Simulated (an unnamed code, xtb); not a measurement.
# C5H6BF: 10 structures ranked

10 gas-phase structures of C5H6BF, from a drawn sample of its isomers (lower ones may exist). Each was relaxed with GFN2-xTB:

A. `CC1=CC=C(F)B1`, a singlet
B. `CC1=CC(F)=CB1`, a singlet
C. `CC1=CBC(F)=C1`, a singlet
D. `CC1=C(F)BC=C1`, a singlet
E. `CB1C=CC(F)=C1`, a singlet
F. `CC1=CB(F)C=C1`, a singlet
G. `CC1=C(F)C=CB1`, a singlet
H. `CB1C=CC=C1F`, a singlet
I. `CC1=CBC=C1F`, a singlet
J. `CC1=CC=CB1F`, a singlet

Problem. Which do you expect lowest at r2SCAN-D4/def2-SVP, and how would the others follow?

Solution. Calculated order at r2SCAN-D4/def2-SVP: F (0.0), J (12.3), E (168.3), H (195.8), I (200.3), B (211.1), G (219.9), C (228.7), D (234.4), A (250.3) kJ/mol.

Energies above the lowest of each column, in kJ/mol; the last columns are at B3LYP-D3(BJ)/def2-SVP geometries and were run for some of them only (a dash: not run or not comparable):

```json
{"structure": "F", "GFN2-xTB": "0.0", "HF/STO-3G": "0.0", "r2SCAN-D4/def2-SVP": "0.0", "B3LYP-D3(BJ)/def2-SVP": "0.0", "CCSD(T)/def2-SVP + ΔMP2/def2-TZVPP": "0.0"}
{"structure": "J", "GFN2-xTB": "9.4", "HF/STO-3G": "7.4", "r2SCAN-D4/def2-SVP": "12.3", "B3LYP-D3(BJ)/def2-SVP": "10.1", "CCSD(T)/def2-SVP + ΔMP2/def2-TZVPP": "11.2"}
{"structure": "E", "GFN2-xTB": "148.9", "HF/STO-3G": "153.8", "r2SCAN-D4/def2-SVP": "168.3", "B3LYP-D3(BJ)/def2-SVP": "–", "CCSD(T)/def2-SVP + ΔMP2/def2-TZVPP": "–"}
{"structure": "H", "GFN2-xTB": "157.1", "HF/STO-3G": "171.4", "r2SCAN-D4/def2-SVP": "195.8", "B3LYP-D3(BJ)/def2-SVP": "–", "CCSD(T)/def2-SVP + ΔMP2/def2-TZVPP": "–"}
{"structure": "I", "GFN2-xTB": "122.5", "HF/STO-3G": "178.0", "r2SCAN-D4/def2-SVP": "200.3", "B3LYP-D3(BJ)/def2-SVP": "–", "CCSD(T)/def2-SVP + ΔMP2/def2-TZVPP": "–"}
{"structure": "B", "GFN2-xTB": "129.1", "HF/STO-3G": "184.8", "r2SCAN-D4/def2-SVP": "211.1", "B3LYP-D3(BJ)/def2-SVP": "–", "CCSD(T)/def2-SVP + ΔMP2/def2-TZVPP": "–"}
{"structure": "G", "GFN2-xTB": "136.0", "HF/STO-3G": "189.2", "r2SCAN-D4/def2-SVP": "219.9", "B3LYP-D3(BJ)/def2-SVP": "–", "CCSD(T)/def2-SVP + ΔMP2/def2-TZVPP": "–"}
{"structure": "C", "GFN2-xTB": "129.0", "HF/STO-3G": "196.4", "r2SCAN-D4/def2-SVP": "228.7", "B3LYP-D3(BJ)/def2-SVP": "–", "CCSD(T)/def2-SVP + ΔMP2/def2-TZVPP": "–"}
{"structure": "D", "GFN2-xTB": "133.7", "HF/STO-3G": "200.1", "r2SCAN-D4/def2-SVP": "234.4", "B3LYP-D3(BJ)/def2-SVP": "–", "CCSD(T)/def2-SVP + ΔMP2/def2-TZVPP": "–"}
{"structure": "A", "GFN2-xTB": "141.5", "HF/STO-3G": "207.4", "r2SCAN-D4/def2-SVP": "250.3", "B3LYP-D3(BJ)/def2-SVP": "–", "CCSD(T)/def2-SVP + ΔMP2/def2-TZVPP": "–"}
```

Every level run on F puts it lowest or level with the lowest. Frequencies (GFN2-xTB) were run for F, J alone. ΔMP2 is the change of the MP2 energy from the smaller to the larger basis.

Over these structures GFN2-xTB departs from r2SCAN-D4/def2-SVP by 36.9 kJ/mol on average once a common shift is removed. The r2SCAN-D4/def2-SVP energy: about 2.5 s on a shared host (unnamed code).

Hardware used for the timed runs behind this: 2 threads of Intel Xeon Platinum 8259CL (Skylake/Cascade Lake). The machines were shared, and the unnamed code was a development build.
